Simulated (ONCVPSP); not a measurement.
LDA (Perdew-Wang 92) ONCV dataset for Ge, scalar-relativistic all-electron reference.

```json
{"Element": "germanium", "Generator": "ONCVPSP 4.0.1", "Type": "optimised norm-conserving Vanderbilt (ONCV)", "Functional": "LDA (Perdew-Wang 92)", "Relativity": "scalar-relativistic", "Frozen core": "[Ar] 3d10", "Valence charge": "4", "Reference configuration": "4s2 4p2", "Partial waves": "4s: rc 1.35 bohr, ncon 5, nbas 8, qcut 5.8 1/bohr, 2 projectors, debl 3.5 Ha; 4p: rc 2.15 bohr, ncon 3, nbas 6, qcut 4.1 1/bohr, 2 projectors, debl 0.7 Ha; d scattering state at 0.04 Ha: rc 1.95 bohr, ncon 5, nbas 9, qcut 4.1 1/bohr, 2 projectors, debl 1.4 Ha", "Local potential": "polynomial inside 1.30 bohr (lpopt 5, dvloc0 3 Ha)", "Core correction": "polynomial model core, fcfact 0.75"}
```

All-electron outer shells of the reference configuration (LDA (PZ), scalar-relativistic, ld1.x):

```csv
shell,level (eV),outermost node (bohr),outermost maximum (bohr)
3p,-115.38,0.23,0.54
3d,-29.55,–,0.50
4s,-11.95,0.77,1.73
4p,-4.05,0.82,2.19
```

(1) Is a potential produced?

Answers

(1) No. ONCVPSP 4.0.1 stopped with "optimize: ERROR ps0norm > uunorm, code will stop": the continuity conditions at rc already need more norm inside rc than the all-electron wave has, so norm conservation cannot be met. It happened in the s channel.

The ONCVPSP run behind this lasted 0.24 s of wall time on one thread (processor not recorded).
